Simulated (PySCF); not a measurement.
# Ionisation energy of At⁷⁷⁺ by level of theory

At⁷⁷⁺ [He] 2s2 2p4 [2p1/2^2 2p3/2^2, M_J = 2] → At⁷⁸⁺ [He] 2s2 2p3 [2p1/2^2 2p3/2^1, M_J = 3/2], as a difference of total energies. Computed with PySCF 2.14 in an even-tempered Gaussian basis (16 s from 69 bohr⁻², ratio 2.4; 13 p from 90 bohr⁻², ratio 2.4; 5 d from 300 bohr⁻², ratio 2.6; 4 f from 450 bohr⁻², ratio 2.6), with the two-component X2C-1e Hamiltonian. Correlated levels: nothing frozen; the 22 highest virtual spinors dropped. "Screened" scales the spin-orbit matrix elements by Boettger's factors to mimic the two-electron term; Breit and QED terms are absent.

| method | ionisation energy (eV) |
| --- | --- |
| GHF (spin-free) | 22748.3 |
| GMP2 (spin-free) | 22750.2 |
| GHF (screened spin-orbit) | 22051.5 |
| GMP2 (screened spin-orbit) | 22052.1 |

For this ion Breit and QED terms and the two-electron picture change, all absent here, outweigh the correlation shift from GHF to GMP2.

The spin-free rows relax to the high-spin LS determinant and lack the spin-orbit shift.

The labels give the starting determinants; with spin-orbit coupling the two ends relaxed to ⟨J²⟩ = 6.00, ⟨L²⟩ = 3.33, ⟨S²⟩ = 1.38 and ⟨J²⟩ = 3.75, ⟨L²⟩ = 2.64, ⟨S²⟩ = 1.45.

For comparison: 22030 ± 120 eV (theoretical estimate listed by NIST; NIST Atomic Spectra Database, ionization energies).
